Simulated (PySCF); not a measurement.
Structure from NMR data

An unknown has the formula C₇H₁₀OSi. Its calculated NMR data are:

$^{1}$H NMR (400 MHz, computed): δ 7.40 (d, 2H), 6.98 (d, 2H), 4.56 (s, 3H), 2.38 (s, 3H).

$^{13}$C{$^{1}$H} NMR (computed): δ 161.4, 139.1 (2C), 135.6, 122.5 (2C), 20.1.

Method: σ from GIAO-HF/pcSseg-1, PBE0-D3(BJ)/def2-SVP geometry, in PySCF (single conformer, no solvent model, non-relativistic Hamiltonian, fast rotation and ring inversion assumed for equivalent nuclei).

Scale: $^{1}$H (σ = 31.69 ppm), $^{13}$C (σ = 190.85 ppm) against TMS (reference shieldings calculated alike).

Question: Which of these isomers gave the spectra?
A. Cc1ccc(O[SiH3])cc1
B. C#C[SiH2]O/C=C/CC=C
C. [SiH3]OCc1ccccc1

Answer: A. 

- The formula gives 4 degrees of unsaturation (1 ring in the answer).
- 5 carbon signals for 7 carbons: some carbons are equivalent by symmetry or fast rotation.
- Carbon types of the structure: 2 × C, 4 × CH, 1 × CH3, leaving 3 H on heteroatoms.
- δC 161.4: aromatic carbon bearing oxygen; the electronegative substituent deshields the carbon that carries it.
- δC 139.1, 122.5: aromatic CH.
- δC 135.6: substituted aromatic carbon.
- δH 7.40, 6.98: hydrogen on an aromatic CH.
- δH 2.38: hydrogen on a methyl carbon on an aromatic ring; benzylic-type position, deshielded by the ring.

The others: C#C[SiH2]O/C=C/CC=C would give 7 carbon signals, not 5; [SiH3]OCc1ccccc1 would give 5 signals for carbon-bound and other non-exchanging H, not 4.

Shifts are as computed. Against solution values, carbons near 30 ppm lie about -0 ppm off and those near 130 ppm about +7 ppm. Of 1211 compounds with measured shifts, 218 miss one by over three times the rms of a fit or turn the order of signals round; such compounds aren't used in these exercises. Multiplicities follow the n + 1 count of equivalent neighbours, as no J values were calculated; m marks all less simple cases, F and P coupling included.

Timing: 3 timed runs behind this (HF/pcSseg-1 NMR shielding; inputs of 19 atoms) took 31 to 38 s of wall time each, on one thread of various AMD EPYC, Arm Neoverse and Intel Xeon processors. The hosts were shared with other jobs.
